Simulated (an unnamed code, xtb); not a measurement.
# C4H6ClFGe: 10 structures ranked

10 gas-phase structures of C4H6ClFGe, from a drawn sample of its isomers (lower ones may exist). Each was relaxed with GFN2-xTB; where two conformers were screened, the lower at r2SCAN-D4/def2-SVP//GFN2-xTB is listed:

A. `F[C@@H]1C=C[CH2][Ge@@H]1[Cl]`, a singlet
B. `[F][GeH2][CH2]C#CCCl`, a singlet
C. `[F][Ge@@H]1[CH2]C/[C]1=C/Cl`, a singlet
D. `[F][Ge@@H]1[CH]=C[C@@H](Cl)[CH2]1`, a singlet
E. `[F][Ge@@H]1[CH2]C/[C]1=C\Cl`, a singlet
F. `C=C=C[C@@H](Cl)[GeH2][F]`, a singlet
G. `[F][Ge@@H]1[CH]=C[C@H](Cl)[CH2]1`, a singlet
H. `C=C1[CH2][Ge@@H]([Cl])[C@H]1F`, a singlet
I. `F[C@@H]1C=C[CH2][Ge@H]1[Cl]`, a singlet
J. `FC1=C(Cl)[CH2][GeH2][CH2]1`, a singlet

Problem. Estimate their order in r2SCAN-D4/def2-SVP//GFN2-xTB energy at these geometries, lowest first.

Solution. Calculated order at r2SCAN-D4/def2-SVP//GFN2-xTB: D (0.0), G (4.6), I (8.7), A (14.5), E (76.2), C (86.4), H (90.1), J (100.4), F (153.4), B (161.5) kJ/mol. Less than 1 kcal/mol parts G and I; C and H, so the order within those pairs means little.

Energies above the lowest of each column, in kJ/mol; the last columns are at r2SCAN-D4/def2-SVP geometries and were run for some of them only (a dash: not run or not comparable):

| structure | GFN2-xTB | HF/STO-3G | r2SCAN-D4/def2-SVP//GFN2-xTB | r2SCAN-D4/def2-SVP | CCSD(T)/def2-SVP + ΔMP2/def2-TZVPP |
| --- | --- | --- | --- | --- | --- |
| D | 10.0 | 111.8 | 0.0 | 0.0 | 0.0 |
| G | 11.7 | 114.5 | 4.6 | 2.9 | 3.0 |
| I | 0.0 | 0.0 | 8.7 | 6.7 | 22.1 |
| A | 1.1 | 10.6 | 14.5 | 11.6 | 26.5 |
| E | 59.5 | 216.4 | 76.2 | 75.2 | – |
| C | 59.2 | 222.0 | 86.4 | – | – |
| H | 62.0 | 112.3 | 90.1 | – | – |
| J | 103.8 | 91.3 | 100.4 | – | – |
| F | 118.6 | 364.3 | 153.4 | – | – |
| B | 91.1 | 289.3 | 161.5 | – | – |

CCSD(T)/def2-SVP + ΔMP2/def2-TZVPP puts D lowest of those it was run on, with G within 1 kcal/mol; GFN2-xTB picks I, HF/STO-3G picks I. Flexible structures stand in one conformer each, not always the lowest. Frequencies (GFN2-xTB) were run for A, D, G, I alone. ΔMP2 is the change of the MP2 energy from the smaller to the larger basis.

Over these structures GFN2-xTB departs from r2SCAN-D4/def2-SVP//GFN2-xTB by 17.8 kJ/mol on average once a common shift is removed. The r2SCAN-D4/def2-SVP//GFN2-xTB energy: about 2.3 s on a shared host (unnamed code, xtb 6.7.1).

Hardware used for the timed runs behind this: 4 threads of Arm Neoverse V1. The machines were shared with other jobs. The unnamed code was a development build.
